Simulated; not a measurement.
Reactions of `CC(O)=N[SiH3]`.

Calculated with an electronic-structure code (gas phase, PBE0-D4/def2-TZVP geometries, no zero-point term in ΔE). CCSD(T)/CBS is the MP2 limit (def2-TZVPP, def2-QZVPP) plus CCSD(T) − MP2 in def2-TZVPP, frozen cores. This one scheme is used for every species, atoms too. Double bonds are as drawn, so ΔE can hold a change between cis and trans. No spin–orbit coupling; open shells (•) take unrestricted orbitals. Spin–orbit coupling would lower the free atoms: a little for C, O, Si. Each species was taken in one conformer, which may not be the lowest.

Order these by ΔE at CCSD(T)/CBS, lowest first. (Best estimate.)
A. `C/C(O)=N\[SiH3]` → `[CH2]` (triplet) + `O/C=N/[SiH3]`
B. `C/C(O)=N\[SiH3]` + H–F → `O/C(F)=N/[SiH3]` + CH₄
C. `C/C(O)=N\[SiH3]` → 2 C• + 7 H• + N• + O• + Si•
D. `C/C(O)=N\[SiH3]` + CH₄ → `CC(C)=N[SiH3]` + H₂O
E. `C/C(O)=N\[SiH3]` + `[NH2][Al]([OH])[SH]` → `[NH2][Al]([SH])[O][SiH3]` + `CC(=N)O`
F. `C/C(O)=N\[SiH3]` + H₂ → `O/C=N/[SiH3]` + CH₄
G. `C/C(O)=N\[SiH3]` + `N[Si](N)(F)F` → `CN[Si](N)(F)F` + `O/C=N/[SiH3]`
H. `C/C(O)=N\[SiH3]` → `CC(=N)O` + `[SiH2]`

E (-68.2 kJ/mol), F (-45.4 kJ/mol), B (+22.5 kJ/mol), D (+38.0 kJ/mol), G (+63.7 kJ/mol), H (+279.9 kJ/mol), A (+457.7 kJ/mol), C (+4510.7 kJ/mol).

Largest T1 diagnostic: 0.014, for `O/C=N/[SiH3]`.

Wall times of runs on species here (2 to 14 atoms): PBE0-D4/def2-TZVPP single point (15 runs), 0.05 to 12 s each; CCSD(T)/def2-TZVPP single point (15 runs), 0.1 s to 7.1 min each. They ran on 2 to 4 threads of various AMD EPYC and Arm Neoverse processors (where recorded). Some hosts were shared, so the times are rough. The program was a development build.
